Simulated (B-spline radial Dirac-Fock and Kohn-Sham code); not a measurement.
# Core and valence levels of Bk³⁸⁺

System: the Bk³⁸⁺ ion in the configuration [Kr] 4d10 4f13; nuclear rms radius 5.8153 fm (A = 247).

Input of the calculation (task.json; shells as n, l, electrons):

```json
{"items": [{
  "Z": 97,
  "q": 38,
  "cfg": [[1, 0, 2], [2, 0, 2], [2, 1, 6], [3, 0, 2], [3, 1, 6], [3, 2, 10], [4, 0, 2], [4, 1, 6], [4, 2, 10], [4, 3, 13]],
  "A": 247,
  "rrms": 5.8153,
  "do": ["binding"]
}]}
```

Launch: `python xray_run.py task.json out`

Model: Dirac-Fock energy differences between relaxed states, corrected for Breit and QED terms. Program: a radial B-spline solver. Correlation energy is missing from these numbers. Energies are counted from the vacuum level.

All terms are in eV, carry their sign (relaxation lowers the binding energy) and add up to the binding energy; ⟨r⟩ is the mean radius of the orbital in the initial state.

```csv
subshell,−ε (Koopmans),relaxation,Breit,self-energy,vacuum polarisation,binding energy,⟨r⟩ (bohr)
1s,133896.9,-88.85,-577.38,-425.09,115.06,132920.7,0.013
2s,26784.8,-45.99,-74.22,-72.31,19.05,26611.3,0.052
2p1/2,25901.2,-51.99,-122.80,-8.45,2.75,25720.7,0.042
2p3/2,20894.4,-45.05,-62.89,-6.86,-0.52,20779.1,0.053
3s,7908.9,-19.88,-15.67,-17.16,4.54,7860.8,0.135
3p1/2,7507.2,-21.46,-25.94,-2.54,0.74,7458.0,0.127
3p3/2,6320.9,-17.98,-12.67,-1.95,-0.15,6288.1,0.146
3d3/2,5699.0,-21.45,-11.66,0.91,-0.17,5666.6,0.126
3d5/2,5467.0,-20.31,-7.96,0.33,-0.16,5438.9,0.131
4s,3008.1,-4.28,-4.36,-4.86,1.29,2995.9,0.290
4p1/2,2822.6,-4.50,-6.99,-0.70,0.22,2810.6,0.287
4p3/2,2490.0,-3.32,-3.22,-0.55,-0.04,2482.9,0.320
4d3/2,2196.9,-3.70,-2.69,0.22,-0.04,2190.7,0.313
4d5/2,2135.3,-3.34,-1.73,0.07,-0.04,2130.2,0.323
4f,1746.4,-4.08,-0.60,0.16,-0.03,1741.8,0.306
```

For the deepest level, K (1s), the Breit terms make up -0.434 % of the binding energy, QED -0.233 % and orbital relaxation -0.067 %.

Going to the tabulated ground configuration of the next ion removes an electron from N6,7 (4f), computed at 1741.8 eV. NIST lists 1630 ± 80 eV as the ionisation energy of this species (theoretical), -111.82 eV from the computed value. Where a p, d or f shell is open in either ion the computed value averages over both j values and all terms, while the table refers to the lowest levels; that difference holds spin-orbit splitting (largest in heavy or highly charged ions), term energies where several electrons share open shells, and correlation, and it can reach 10 % or more.
